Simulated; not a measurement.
Species: neutral molybdenum. Configuration: [Kr] 4d5 5s0.75 5p0.25 (fractional occupations, a model configuration).

All-electron calculation, Dirac Kohn-Sham, LDA (Slater exchange, Perdew-Wang correlation), spin-unpolarised, spherical densities, point nucleus; open shells fill j = l - 1/2 first. Program: a radial shooting solver on a logarithmic mesh with Libxc functionals.

Energy parts (hartree):
total: -4044.98766
kinetic: 4193.16700
electron-nucleus: -9777.21210
Hartree: 1658.47501
exchange-correlation: -119.41757

Orbitals (lengths in bohr, moments of r in powers of bohr; <r^-3> diverges for s and p1/2; r(max) is where P^2 peaks):
orbital,occ.,eigenvalue (hartree),<r^2>,r(max),<r^-3>
1s1/2,2,-727.1152,0.001672,0.02290,-
2s1/2,2,-102.7038,0.02785,0.1299,-
2p1/2,2,-94.54905,0.02101,0.1009,-
2p3/2,4,-90.63962,0.02238,0.1048,2394
3s1/2,2,-17.46710,0.2115,0.3843,-
3p1/2,2,-14.36201,0.2094,0.3712,-
3p3/2,4,-13.71770,0.2198,0.3806,399.7
3d3/2,4,-8.20645,0.2059,0.3204,58.35
3d5/2,6,-8.08434,0.2092,0.3231,55.62
4s1/2,2,-2.37450,1.390,0.9873,-
4p1/2,2,-1.48959,1.700,1.052,-
4p3/2,4,-1.39681,1.792,1.078,57.56
4d3/2,4,-0.15834,4.950,1.382,3.747
4d5/2,1,-0.15079,5.121,1.396,3.513
5s1/2,0.75,-0.16667,14.41,2.915,-
5p1/2,0.25,-0.05257,30.18,3.938,-
5p3/2,0,-0.04868,32.23,4.072,2.390

The highest occupied level is 5p1/2 at -1.430 eV. The density falls to 0.001 e/bohr^3 at r = 4.72 bohr.

Run on one thread of a shared host, so times are rough (Intel(R) Xeon(R) Platinum 8375C CPU @ 2.90GHz): 0.14 s of CPU time, 0.14 s wall, 14 iterations on 2725 mesh points.
